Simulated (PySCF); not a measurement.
# Ionisation energy along the 18-electron series

Calculated with PySCF 2.14 and a two-component X2C-1e Hamiltonian (Gaussian nucleus, no Breit or QED terms), each ion in its own even-tempered basis scaled to its charge; GMP2 freezes 1s2 and drops the highest virtual spinors. Values in eV. NIST values: (m) measured, (s) semi-empirical, (t) theoretical.

```csv
ion,configuration,GHF (spin-free),GMP2 (spin-free),GHF (screened spin-orbit),GMP2 (screened spin-orbit),NIST
Sg⁸⁸⁺,[Ar],14149.2,14150.5,13617.9,13619.3,13600 ± 300 (t)
Bh⁸⁹⁺,[Ar],14478.9,14480.3,13923.7,13925.1,13900 ± 300 (t)
Hs⁹⁰⁺,[Ar],14813.2,14814.6,14233.2,14234.6,14200 ± 300 (t)
```

Between Z = 106 and Z = 108 the GMP2 (screened spin-orbit) value grows as Z to the power 2.36.
